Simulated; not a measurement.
Ideal-gas functions of ClH4NSi2 (`Cl[SiH]1N[SiH2]1`) at 400 K and 1 bar, from a frequency run at PBE0-D4/def2-TZVP.

Molar mass 109.66 g/mol, point group C1 (symmetry number 1), electronic degeneracy 1, moments of inertia 53.571, 277.829, 291.046 u Å². Harmonic wavenumbers (cm⁻¹, unscaled): 137, 217, 379, 461, 532, 552, 584, 648, 740, 763, 819, 937, 971, 1015, 2210, 2221, 2241, 3635.

Use S(trans) = R[1.5 ln M + 2.5 ln T − 1.1517]; rotational temperatures θ = 24.2544 K / I; S(rot) = R[ln(√π/σ · √(T³/θAθBθC)) + 1.5]; for each mode x = 1.438777 ν̃/T, S = R[x/(eˣ − 1) − ln(1 − e⁻ˣ)] and H = RT x/(eˣ − 1); 1 cm⁻¹ = 0.0119627 kJ/mol; R = 8.31446 J/(mol·K).

Question: By hand: the entropy, in J/(mol·K).

Answer: Translation 173.5. Rotation: θ = 0.4528, 0.0873, 0.0833 K, giving 115.7. Vibration, mode by mode: 14.28, 10.58, 6.35, 5.00, 4.08, 3.86, 3.52, 2.94, 2.26, 2.12, 1.81, 1.29, 1.17, 1.03, 0.03, 0.03, 0.02, 0.00, in all 60.4. Electronic 0.0. Sum 349.6 J/(mol·K).

Question: By hand: H − E and G − E in kJ/mol, counted from the electronic energy.

Answer: Zero-point energy ½ × 19062 × 0.0119627 = 114.0; thermal vibration 14.5; translation, rotation and pV give 4 RT = 13.3. H − E = 141.8 kJ/mol, and G − E = 141.8 − 400 × 349.6/1000 = 2.0 kJ/mol.

Vibration gives 17 % of the entropy, 14.3 J/(mol·K) of it from the mode under 150 cm⁻¹: soft modes count most, and the harmonic formula is weakest for them. The sum counts one conformer and one mirror image; others add a mixing term.

Wall times of runs on this molecule (8 atoms): PBE0-D4/def2-TZVP relaxation, 24 s; PBE0-D4/def2-TZVP vibrational analysis, 1.8 min. They ran on 2 threads of Arm Neoverse V2. The hosts were shared with other jobs. The program was a development build.
